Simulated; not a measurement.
`CC([SiH3])CCl` + H₂ → `CC(C)[SiH3]` + HCl  (hydrogenolysis of a C–Cl bond)

Calculated with an electronic-structure code (gas phase, PBE0-D4/def2-TZVP geometries, no zero-point term in ΔE). CCSD(T)/CBS adds triple-zeta CCSD(T) − MP2 to the extrapolated MP2 energy (def2 sets, frozen cores). This one scheme is used for every species. Each species was taken in one conformer, which may not be the lowest.

| species | MP2/def2-QZVPP energy (Eh) |
| --- | --- |
| `CC([SiH3])CCl` | -868.27940 |
| H₂ | -1.16658 |
| `CC(C)[SiH3]` | -409.13677 |
| HCl | -460.33593 |

(1) Work out ΔE.

Largest T1 diagnostic among the species: 0.010.

## Answers

(1) ΔE = (-409.13677) + (-460.33593) − (-868.27940) − (-1.16658) = -0.02672 Eh = -16.8 kcal/mol. CCSD(T)/CBS gives -17.6 kcal/mol.

From PBE to PBE0 (25 % exact exchange), in def2-TZVPP and without D4, ΔE moves by −1.3 kcal/mol. The D4 term adds +2.1 kcal/mol with B3LYP and +1.1 kcal/mol with PBE0; it sums over pairs of atoms, weighted by their polarisabilities, and B3LYP, whose exchange is more repulsive, gets the larger term.

B3LYP here is the variant with VWN-RPA as its local correlation; programs differ in this.

Wall times of runs on species here (2 to 14 atoms): CCSD(T)/def2-QZVPP single point (2 runs), 0.15 to 0.95 s each on 2 threads; CCSD(T)/def2-TZVPP single point (4 runs), 0.1 s to 11 min each on 2 to 4 threads. They ran on AMD EPYC 7B13 or Arm Neoverse V2 (where recorded). Some hosts were shared, so the times are rough. The program was a development build.
